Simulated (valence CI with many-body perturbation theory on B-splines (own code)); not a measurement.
Lr XXI: M1 decay

Method: relativistic CI+MBPT: five valence electrons over a frozen Dirac-Fock core [Xe] 4f14 5d10, radial functions for each j: 7 s, 7 p, 7 d, 7 f, 4 g, 2 h, with the one-electron correlation potential Σ1, the two-electron term Σ2, the three-electron term Σ3, Breit, model QED; selected CI, second order for the rest, scaled by the run's own slope (own B-spline code, finite nucleus).

No measured spectrum was set against this ion. As an estimate, terms of the open shell hold to a few per cent of their energy, and close levels can change places. Among the levels kept, up to 1500 cm⁻¹ of a level comes from second order outside the variational space, and about a tenth of that is noise between levels of different J, which matters for small intervals.

Lines 1 to 50 of 120 in falling wavelength, among levels below 35.765 eV, chosen from the decays that carry over 1 % of a level's rate. Wavelengths and rates use the calculated energies, so an error of 2000 cm⁻¹ moves a line at 9165 Å by 18 % and its rate by three times that or more. Weak lines are less certain than strong ones. Lines between different terms over intervals too small for the method are left out, as are lines whose strength nearly cancels. Where a level lies close to another of its J and parity, the split of strength between their lines is uncertain.

Levels are named by their leading jj configuration (3d3/2^4 stands for four electrons in 3d with j = 3/2), which in mixed levels can hold well under half, so a name can repeat and another be missing. Letters in brackets count levels of one name in rising energy.

| λ vac (Å) | Upper | Lower | Type | A (s⁻¹) | Branch % |
| --- | --- | --- | --- | --- | --- |
| 12590 | (5f5/2^2 5f7/2 6s^2) J=7/2 [a] | (5f5/2^2 5f7/2 6s^2) J=9/2 [a] | M1 | 6.84e+00 | 6.1 |
| 9165 | (5f5/2 5f7/2^2 6s^2) J=1/2 | (5f5/2 5f7/2^2 6s^2) J=3/2 [a] | M1 | 1.19e+01 | 2.1 |
| 9043 | (5f5/2 5f7/2^2 6s^2) J=15/2 | (5f5/2 5f7/2^2 6s^2) J=13/2 [a] | M1 | 9.34e+00 | 1.7 |
| 9007 | (5f5/2^2 5f7/2 6s^2) J=15/2 | (5f5/2^2 5f7/2 6s^2) J=13/2 | M1 | 2.07e+01 | 100.0 |
| 8906 | (5f5/2^2 5f7/2 6s^2) J=9/2 [b] | (5f5/2^2 5f7/2 6s^2) J=7/2 [b] | M1 | 2.59e+01 | 15.3 |
| 8095 | (5f5/2^2 5f7/2 6s^2) J=9/2 [a] | (5f5/2^2 5f7/2 6s^2) J=11/2 [a] | M1 | 1.27e+01 | 2.5 |
| 7762 | (5f5/2^3 6s^2) J=5/2 | (5f5/2^3 6s^2) J=3/2 | M1 | 5.23e+00 | 95.8 |
| 7623 | (5f5/2^2 5f7/2 6s^2) J=3/2 [a] | (5f5/2^3 6s^2) J=5/2 | M1 | 6.00e+00 | 2.0 |
| 7405 | (5f5/2^2 5f7/2 6s^2) J=5/2 [a] | (5f5/2^3 6s^2) J=5/2 | M1 | 1.39e+01 | 4.1 |
| 6431 | (5f5/2^2 5f7/2 6s^2) J=7/2 [a] | (5f5/2^3 6s^2) J=5/2 | M1 | 1.21e+00 | 1.1 |
| 6377 | (5f5/2 5f7/2^2 6s^2) J=13/2 [b] | (5f5/2 5f7/2^2 6s^2) J=11/2 [a] | M1 | 7.56e+00 | 1.9 |
| 6147 | (5f5/2 5f7/2^2 6s^2) J=11/2 [b] | (5f5/2 5f7/2^2 6s^2) J=9/2 [a] | M1 | 4.79e+01 | 9.1 |
| 6136 | (5f5/2^2 5f7/2 6s^2) J=13/2 | (5f5/2^2 5f7/2 6s^2) J=11/2 [a] | M1 | 1.19e+02 | 100.0 |
| 5916 | (5f5/2 5f7/2^2 6s^2) J=3/2 [b] | (5f5/2 5f7/2^2 6s^2) J=3/2 [a] | M1 | 1.31e+01 | 1.1 |
| 5903 | (5f5/2^2 5f7/2 6s^2) J=3/2 [b] | (5f5/2^2 5f7/2 6s^2) J=5/2 [a] | M1 | 1.34e+01 | 5.8 |
| 5771 | (5f5/2^2 5f7/2 6s^2) J=3/2 [b] | (5f5/2^2 5f7/2 6s^2) J=3/2 [a] | M1 | 5.34e+01 | 23.2 |
| 5758 | (5f5/2^2 5f7/2 6s^2) J=5/2 [b] | (5f5/2^2 5f7/2 6s^2) J=5/2 [a] | M1 | 1.16e+01 | 2.6 |
| 5705 | (5f5/2^2 5f7/2 6s^2) J=1/2 | (5f5/2^2 5f7/2 6s^2) J=3/2 [a] | M1 | 2.73e+01 | 6.3 |
| 5606 | (5f5/2 5f7/2^2 6s^2) J=11/2 [a] | (5f5/2^2 5f7/2 6s^2) J=11/2 [b] | M1 | 1.74e+01 | 2.9 |
| 5576 | (5f5/2 5f7/2^2 6s^2) J=3/2 [a] | (5f5/2^2 5f7/2 6s^2) J=5/2 [b] | M1 | 4.10e+01 | 4.3 |
| 5402 | (5f5/2^2 5f7/2 6s^2) J=9/2 [b] | (5f5/2^2 5f7/2 6s^2) J=7/2 [a] | M1 | 4.49e+00 | 2.6 |
| 5307 | (5f5/2^2 5f7/2 6s^2) J=11/2 [b] | (5f5/2^2 5f7/2 6s^2) J=13/2 | M1 | 1.26e+01 | 11.7 |
| 4764 | (5f5/2 5f7/2^2 6s^2) J=9/2 [a] | (5f5/2^2 5f7/2 6s^2) J=7/2 [b] | M1 | 5.28e+01 | 5.1 |
| 4637 | (5f5/2 5f7/2^2 6s^2) J=17/2 | (5f5/2 5f7/2^2 6s^2) J=15/2 | M1 | 6.60e+01 | 19.1 |
| 4388 | (5f5/2^2 5f7/2 6s^2) J=11/2 [b] | (5f5/2^2 5f7/2 6s^2) J=9/2 [a] | M1 | 4.37e+01 | 40.6 |
| 4380 | (5f5/2^2 5f7/2 6s^2) J=7/2 [b] | (5f5/2^3 6s^2) J=5/2 | M1 | 3.62e+02 | 94.8 |
| 4356 | (5f5/2 5f7/2^2 6s^2) J=7/2 [a] | (5f5/2^2 5f7/2 6s^2) J=7/2 [b] | M1 | 3.18e+01 | 3.5 |
| 4315 | (5f5/2 5f7/2^2 6s^2) J=15/2 | (5f5/2^2 5f7/2 6s^2) J=15/2 | M1 | 2.04e+02 | 36.2 |
| 4306 | (5f5/2 5f7/2^2 6s^2) J=13/2 [a] | (5f5/2^2 5f7/2 6s^2) J=13/2 | M1 | 9.73e+01 | 8.5 |
| 4125 | (5f5/2 5f7/2^2 6s^2) J=9/2 [b] | (5f5/2^2 5f7/2 6s^2) J=9/2 [b] | M1 | 1.80e+02 | 24.0 |
| 4036 | (5f5/2 5f7/2^2 6s^2) J=5/2 [a] | (5f5/2^2 5f7/2 6s^2) J=3/2 [b] | M1 | 7.09e+01 | 10.5 |
| 3932 | (5f5/2 5f7/2^2 6s^2) J=7/2 [b] | (5f5/2^2 5f7/2 6s^2) J=9/2 [b] | M1 | 1.53e+01 | 4.3 |
| 3890 | (5f5/2 5f7/2^2 6s^2) J=7/2 [c] | (5f5/2 5f7/2^2 6s^2) J=7/2 [b] | M1 | 7.10e+01 | 13.3 |
| 3846 | (5f5/2^2 5f7/2 6s^2) J=3/2 [a] | (5f5/2^3 6s^2) J=3/2 | M1 | 2.89e+02 | 98.0 |
| 3842 | (5f5/2 5f7/2^2 6s^2) J=11/2 [b] | (5f5/2^2 5f7/2 6s^2) J=9/2 [b] | M1 | 6.47e+01 | 12.4 |
| 3790 | (5f5/2^2 5f7/2 6s^2) J=5/2 [a] | (5f5/2^3 6s^2) J=3/2 | M1 | 3.27e+02 | 95.9 |
| 3781 | (5f5/2^2 5f7/2 6s^2) J=9/2 [b] | (5f5/2^2 5f7/2 6s^2) J=9/2 [a] | M1 | 9.99e+01 | 59.0 |
| 3718 | (5f5/2 5f7/2^2 6s^2) J=7/2 [c] | (5f5/2 5f7/2^2 6s^2) J=9/2 [b] | M1 | 3.55e+01 | 6.6 |
| 3652 | (5f5/2^2 5f7/2 6s^2) J=11/2 [a] | (5f5/2^3 6s^2) J=9/2 | M1 | 6.79e+02 | 100.0 |
| 3537 | (5f5/2 5f7/2^2 6s^2) J=9/2 [a] | (5f5/2^2 5f7/2 6s^2) J=7/2 [a] | M1 | 2.32e+02 | 22.6 |
| 3494 | (5f5/2 5f7/2^2 6s^2) J=7/2 [b] | (5f5/2^2 5f7/2 6s^2) J=5/2 [b] | M1 | 2.61e+02 | 72.5 |
| 3440 | (5f5/2 5f7/2^2 6s^2) J=1/2 | (5f5/2^2 5f7/2 6s^2) J=1/2 | M1 | 5.44e+01 | 9.7 |
| 3432 | (5f5/2 5f7/2^2 6s^2) J=13/2 [b] | (5f5/2 5f7/2^2 6s^2) J=13/2 [a] | M1 | 4.31e+01 | 11.0 |
| 3429 | (5f7/2^3 6s^2) J=9/2 | (5f5/2 5f7/2^2 6s^2) J=11/2 [a] | M1 | 6.49e+01 | 6.0 |
| 3416 | (5f5/2 5f7/2^2 6s^2) J=1/2 | (5f5/2^2 5f7/2 6s^2) J=3/2 [b] | M1 | 3.97e+02 | 70.5 |
| 3368 | (5f5/2 5f7/2^2 6s^2) J=11/2 [b] | (5f5/2^2 5f7/2 6s^2) J=11/2 [b] | M1 | 3.19e+02 | 61.1 |
| 3307 | (5f5/2 5f7/2^2 6s^2) J=7/2 [a] | (5f5/2^2 5f7/2 6s^2) J=7/2 [a] | M1 | 2.09e+02 | 23.0 |
| 3285 | (5f5/2^2 5f7/2 6s^2) J=3/2 [b] | (5f5/2^3 6s^2) J=5/2 | M1 | 1.41e+02 | 61.0 |
| 3258 | (5f7/2^3 6s^2) J=15/2 | (5f5/2 5f7/2^2 6s^2) J=15/2 | M1 | 3.56e+02 | 26.9 |
| 3239 | (5f5/2^2 5f7/2 6s^2) J=5/2 [b] | (5f5/2^3 6s^2) J=5/2 | M1 | 2.13e+02 | 47.8 |

The run behind this took 30 min of wall time on one thread of Intel Xeon at 2.3 GHz. The host was shared with other jobs, which can slow a run.
